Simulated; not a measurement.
Results of a calculation; reference values are marked as such.
All-electron atom: the argon ion Ar4+ in [Ne] 3s2 3p2.

Code: a radial shooting solver on a logarithmic mesh with Libxc functionals. Model: scalar-relativistic Kohn-Sham, r2SCAN, spin-polarised, spherical densities, finite nucleus; open shells are filled with parallel spins first; meta-GGA in the generalised Kohn-Sham scheme; Fermi nuclear charge, rms radius 3.4274 fm.

Energy parts (eV):
total: -14262.033
kinetic: 14340.973
electron-nucleus: -33103.130
Hartree: 5291.507
exchange-correlation: -791.383

Orbitals (lengths in bohr, moments of r in powers of bohr; r(90%) holds 90 % of the orbital's charge):
1s up: occ. 1; eigenvalue (eV) -3207.066; <1/r> 17.69; <r^4> 0.0002531; r(90%) 0.153
1s down: occ. 1; eigenvalue (eV) -3206.266; <1/r> 17.70; <r^4> 0.0002529; r(90%) 0.153
2s up: occ. 1; eigenvalue (eV) -370.8132; <1/r> 3.580; <r^4> 0.07221; r(90%) 0.641
2s down: occ. 1; eigenvalue (eV) -370.3589; <1/r> 3.577; <r^4> 0.07153; r(90%) 0.641
2p up: occ. 3; eigenvalue (eV) -301.9607; <1/r> 3.469; <r^4> 0.06390; r(90%) 0.619
2p down: occ. 3; eigenvalue (eV) -301.0526; <1/r> 3.466; <r^4> 0.06321; r(90%) 0.618
3s up: occ. 1; eigenvalue (eV) -84.4523; <1/r> 1.106; <r^4> 4.913; r(90%) 1.85
3s down: occ. 1; eigenvalue (eV) -79.5649; <1/r> 1.098; <r^4> 5.129; r(90%) 1.87
3p up: occ. 2; eigenvalue (eV) -67.4100; <1/r> 1.016; <r^4> 6.600; r(90%) 1.99
3p down: occ. 0; eigenvalue (eV) -62.7973; <1/r> 1.007; <r^4> 6.943; r(90%) 2.02

The highest occupied level is 3p up at -67.410 eV. Spin moment in Bohr magnetons: 2. The spin density at the nucleus is 0.1172 e/bohr^3 (1s -0.6484, 2s 0.4615, 3s 0.3042). For comparison, the ionisation energy in NIST's Atomic Spectra Database is 74.8 eV (semi-empirical). In exact Kohn-Sham theory the highest level is minus the ionisation energy, but local and semilocal functionals leave it too shallow, through self-interaction and a potential that decays too fast; potentials with the right tail come closer. Summed over all electrons, <r^2> = 9.161 bohr^2, which gives a Langevin (diamagnetic) susceptibility term of -7.26 x 10^-6 cm^3/mol.

Timing: the run behind this took 0.13 s (wall time) on one thread (processor not recorded).
